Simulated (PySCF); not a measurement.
Al(H)2(Me)(AsH3) (CH₈AlAs), SMILES [AsH3].[CH3][AlH2] (of its parts, which are bonded in the computed structure), neutral, multiplicity 1. Atoms are numbered in the order given.

```xyz
11

Al     0.7820    -1.3830     0.0000
H      1.6027    -1.2326     1.3707
H      1.6027    -1.2326    -1.3707
C     -0.9307    -2.3644     0.0000
H     -0.7328    -3.4509     0.0000
H     -1.5443    -2.1572    -0.8923
H     -1.5443    -2.1572     0.8923
As    -0.0910     1.1177     0.0000
H     -0.9450     1.6396     1.1331
H     -0.9450     1.6396    -1.1331
H      0.9273     2.2332     0.0000
```

Coordinates come from a PBE0-D3(BJ)/def2-SVP optimisation.

Two levels are set side by side: PBE/pcSseg-1 (PySCF) and HF/pcSseg-1 (PySCF). GIAO shifts against AsH3 (⁷⁵As), TMS (¹H), TMS (¹³C) at the same level; non-relativistic, no solvent, atoms listed together averaged. Differences are taken from unrounded values.

```csv
quantity,PBE
"δ(¹H) of H2, H3 (ppm)",4.73
δ(¹³C) of C4 (ppm),-12.2
δ(⁷⁵As) of As8 (ppm),136.1
"δ(¹H) of H9, H10, H11 (ppm)",3.75
```

Q: These are the PBE values. What does HF give? (An estimate is asked for; the answer gives what the named calculation found.)

A: 
```
quantity                        HF  PBE minus HF
---------------------------  -----  ------------
δ(¹H) of H2, H3 (ppm)         4.16          0.57
δ(¹³C) of C4 (ppm)           -10.6          -1.6
δ(⁷⁵As) of As8 (ppm)         114.9          21.2
δ(¹H) of H9, H10, H11 (ppm)   3.81         -0.06
```

Rough cost on one machine, each run with all the roots and properties that it gave: HF against PBE within a factor of 2.
